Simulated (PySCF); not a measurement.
## Finite-field polarisability of As (arsenic, neutral)

[Ar] 3d10 4s2 4p3, high-spin 4S determinant. All numbers are calculated (PySCF 2.14, no relativity, point nucleus, in dyall-av2z (16s12p8d, 92 functions)). Frozen: [Ar] 3d10. Energy changes in a uniform field (μhartree):

```csv
axis,F (au),HF,MP2,CCSD,CCSD(T)
x,0.0026,-101.554,-99.752,-99.696,-100.005
x,0.0052,-406.377,-399.179,-398.957,-400.194
```

Question: Derive α along x at CCSD(T) from the two fields.

Answer: With ΔE = −αF²/2 − γF⁴/24, α = −(16 ΔE(F) − ΔE(2F))/(6F²) = 29.58 bohr³.

Question: And the mean polarisability at each level?

Answer: HF 30.04, MP2 29.51, CCSD 29.49, CCSD(T) 29.58 bohr³. Reference: 30 ± 1 bohr³ (recommended; Schwerdtfeger and Nagle, table of static dipole polarizabilities (2023 update)).

A double-zeta set is small for polarisabilities.

The PySCF run behind this needed 23 s of wall time on one thread of Arm Neoverse N1. The host was shared with other jobs, which can slow a run. Work shared with other runs, such as the integrals, isn't counted.
